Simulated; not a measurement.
Results of a calculation; reference values are marked as such.
The copper ion Cu2+, 27 electrons, occupied as [Ar] 3d9.

Code: a radial shooting solver on a logarithmic mesh with Libxc functionals. Model: non-relativistic Kohn-Sham, PBEsol, spin-polarised, spherical densities, point nucleus; open shells are filled with parallel spins first.

Energy parts (hartree):
total: -1637.89363
kinetic: 1636.60987
electron-nucleus: -3897.57818
Hartree: 687.99183
exchange-correlation: -64.91715

Orbitals (lengths in bohr, moments of r in powers of bohr):
| orbital | occ. | eigenvalue (hartree) | <r^2> | <r> |
|---|---|---|---|---|
| 1s up | 1 | -322.0745 | 0.003755 | 0.05294 |
| 1s down | 1 | -322.0744 | 0.003755 | 0.05294 |
| 2s up | 1 | -39.13409 | 0.06726 | 0.2389 |
| 2s down | 1 | -39.11088 | 0.06722 | 0.2388 |
| 2p up | 3 | -34.43373 | 0.05299 | 0.2080 |
| 2p down | 3 | -34.41651 | 0.05294 | 0.2079 |
| 3s up | 1 | -5.02534 | 0.5998 | 0.7205 |
| 3s down | 1 | -4.98346 | 0.6011 | 0.7212 |
| 3p up | 3 | -3.56277 | 0.6631 | 0.7494 |
| 3p down | 3 | -3.52146 | 0.6654 | 0.7506 |
| 3d up | 5 | -1.11395 | 1.088 | 0.9123 |
| 3d down | 4 | -1.07539 | 1.115 | 0.9219 |
| 4s up | 0 | -0.80462 | 6.011 | 2.298 |
| 4s down | 0 | -0.79337 | 6.105 | 2.316 |
| 4p up | 0 | -0.55543 | 8.770 | 2.769 |
| 4p down | 0 | -0.54773 | 8.938 | 2.796 |

The highest occupied level is 3d down at -29.263 eV. The spin density at the nucleus is -0.2464 e/bohr^3 (1s -0.0155, 2s -0.5435, 3s 0.3126), a Fermi contact field of -12.9 T. Virial ratio -V/T = 2.00078. Summed over all electrons, <r^2> = 15.55 bohr^2, which gives a Langevin (diamagnetic) susceptibility term of -12.3 x 10^-6 cm^3/mol. Spin moment in Bohr magnetons: 1. The density falls to 0.001 e/bohr^3 at r = 2.91 bohr. For comparison, the ionisation energy in NIST's Atomic Spectra Database is 36.84 eV (measured). In exact Kohn-Sham theory the highest level is minus the ionisation energy, but local and semilocal functionals leave it too shallow, through self-interaction and a potential that decays too fast; potentials with the right tail come closer.

Time and hardware: the calculation behind this took 0.21 s on one thread (processor not recorded).
